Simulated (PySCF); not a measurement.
# Energy of Po(2+) (polonium, charge +2) between two integer charges

The 6p alpha orbital of [Xe] 4f14 5d10 6s2 6p2 is emptied in steps (occupation f), with all orbitals relaxed, ending at [Xe] 4f14 5d10 6s2 6p1. All numbers are calculated (PySCF 2.14, scalar relativity through the core potential, in def2-SVP with the def2 core potential (60 electrons) (4s4p2d, 26 functions)). The exact energy is a straight line in f; departures are measured from the line between the end points of the same method.

```json
{"f": "1", "UHF (eV)": "0.000", "LDA (eV)": "0.000", "PBE (eV)": "0.000", "PBE0 (eV)": "0.000", "r2SCAN (eV)": "0.000", "LC-wPBE (eV)": "0.000", "BHandHLYP (eV)": "0.000", "wB97X (eV)": "0.000", "CAM-B3LYP (eV)": "0.000", "HSE06 (eV)": "0.000"}
{"f": "0.8", "UHF (eV)": "0.053", "LDA (eV)": "-0.711", "PBE (eV)": "-0.690", "PBE0 (eV)": "-0.504", "r2SCAN (eV)": "-0.645", "LC-wPBE (eV)": "-0.076", "BHandHLYP (eV)": "-0.338", "wB97X (eV)": "-0.133", "CAM-B3LYP (eV)": "-0.313", "HSE06 (eV)": "-0.573"}
{"f": "0.6", "UHF (eV)": "0.078", "LDA (eV)": "-1.068", "PBE (eV)": "-1.034", "PBE0 (eV)": "-0.754", "r2SCAN (eV)": "-0.957", "LC-wPBE (eV)": "-0.111", "BHandHLYP (eV)": "-0.508", "wB97X (eV)": "-0.202", "CAM-B3LYP (eV)": "-0.469", "HSE06 (eV)": "-0.859"}
{"f": "0.4", "UHF (eV)": "0.077", "LDA (eV)": "-1.068", "PBE (eV)": "-1.033", "PBE0 (eV)": "-0.751", "r2SCAN (eV)": "-0.944", "LC-wPBE (eV)": "-0.107", "BHandHLYP (eV)": "-0.508", "wB97X (eV)": "-0.204", "CAM-B3LYP (eV)": "-0.469", "HSE06 (eV)": "-0.858"}
{"f": "0.2", "UHF (eV)": "0.051", "LDA (eV)": "-0.711", "PBE (eV)": "-0.687", "PBE0 (eV)": "-0.499", "r2SCAN (eV)": "-0.619", "LC-wPBE (eV)": "-0.068", "BHandHLYP (eV)": "-0.339", "wB97X (eV)": "-0.137", "CAM-B3LYP (eV)": "-0.313", "HSE06 (eV)": "-0.571"}
{"f": "0", "UHF (eV)": "0.000", "LDA (eV)": "0.000", "PBE (eV)": "0.000", "PBE0 (eV)": "0.000", "r2SCAN (eV)": "0.000", "LC-wPBE (eV)": "0.000", "BHandHLYP (eV)": "0.000", "wB97X (eV)": "0.000", "CAM-B3LYP (eV)": "0.000", "HSE06 (eV)": "0.000"}
```

Question: For PBE, how does the orbital energy at f = 1 compare with the removal energy?

Answer: −ε = 21.790 eV against a total-energy difference of 26.100 eV. By Janak's theorem ε = ∂E/∂f, so the gap between them reflects the curvature. Along the path −ε is 23.515 (f = 0.8), 25.244 (f = 0.6), 26.969 (f = 0.4), 28.684 (f = 0.2) eV.

| method | E(f=0) − E(f=1) (eV) | −ε at f=1 (eV) | −ε at f=0.4 (eV) |
| --- | --- | --- | --- |
| UHF | 25.555 | 25.889 | 25.486 |
| LDA | 26.323 | 21.889 | 27.214 |
| PBE | 26.100 | 21.790 | 26.969 |
| PBE0 | 26.159 | 23.005 | 26.798 |
| r2SCAN | 26.241 | 22.181 | 27.099 |
| LC-wPBE | 26.247 | 25.760 | 26.358 |
| BHandHLYP | 26.078 | 23.966 | 26.499 |
| wB97X | 25.866 | 25.042 | 26.027 |
| CAM-B3LYP | 26.218 | 24.264 | 26.609 |
| HSE06 | 26.141 | 22.559 | 26.864 |

Reference removal energy between the ground levels: 27.3 ± 0.7 eV (semi-empirical (NIST evaluation); NIST Atomic Spectra Database, ionization energies). The calculation has no spin-orbit coupling. UHF lacks correlation.

Cost: 10 timed runs behind this took 0.06 to 3.6 s of wall time each (median 2.1 s), on one thread of Arm Neoverse V2. The hosts were shared with other jobs.
